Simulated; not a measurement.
Reactions of `CN[SiH2]OC`.

Program: an electronic-structure code. Geometries: PBE0-D4/def2-TZVP. ΔE: electronic, gas phase. CCSD(T)/CBS is the MP2 limit (def2-TZVPP, def2-QZVPP) plus CCSD(T) − MP2 in def2-TZVPP, frozen cores. This one scheme is used for every species. DFT in def2-TZVPP. Elements past krypton have def2 core potentials. For Sn outer-core shells are correlated without core-valence functions, which leaves a few kJ/mol of doubt a bond. Each species was taken in one conformer, which may not be the lowest. Close contacts that the SMILES don't draw, and that count in the energies: Cl···Al 2.60 Å in `[CH3][Al]([OH])[CH2]Cl`.

```
                                                                       reaction  ωB97M-V (kcal/mol)  CCSD(T)/CBS(def2) (kcal/mol)
                                       `CN[SiH2]OC` + H–F → `CN[SiH2]F` + CH₃OH               -11.5                         -10.8
          `CN[SiH2]OC` + `C=N[SiH2][SiH2]O` → `C=N[SiH2]NC` + `CO[SiH2][SiH2]O`                 4.2                           3.9
`CN[SiH2]OC` + `[CH3][Al]([OH])[CH2]Cl` → `CN[SiH2]CCl` + `C[O][Al]([CH3])[OH]`                -5.1                          -5.7
                                      `CN[SiH2]OC` + NH₃ → `CO[SiH2]N` + CH₃NH₂                 0.6                           0.7
                    `CN[SiH2]OC` + `O[SiH](O)O` → `CO[SiH2]O[SiH](O)O` + CH₃NH₂               -15.0                         -15.6
                `CN[SiH2]OC` + `CC(=O)OC(C)=O` → `CO[SiH2]OC(C)=O` + `CNC(C)=O`               -24.5                         -24.8
     `CN[SiH2]OC` + `[OH][SnH]([OH])[OH]` → `C[O][SnH]([OH])[OH]` + `CO[SiH2]N`                 4.6                           4.5
                                                    `CN[SiH2]OC` → `OCCN[SiH3]`                30.7                          30.8
          `CN[SiH2]OC` + `F[SiH](F)S[SiH3]` → `CO[SiH2]S[SiH](F)F` + `CN[SiH3]`                 2.8                           3.0
```

Largest T1 diagnostic: 0.015, for `CC(=O)OC(C)=O`.

Wall times of runs on species here (2 to 15 atoms): PBE0-D4/def2-TZVPP single point (24 runs), 0.15 to 8.5 s each on 2 to 4 threads, plus one NVIDIA H100 GPU for 6 of the runs; PBE0-D4/def2-TZVP vibrational analysis (13 runs), 1.2 s to 3.7 min each on 2 to 4 threads, plus one NVIDIA H100 GPU for one of the runs. They ran on various AMD EPYC, Arm Neoverse and Intel Xeon processors (where recorded). Some hosts and some GPUs were shared, and the program was a development build.
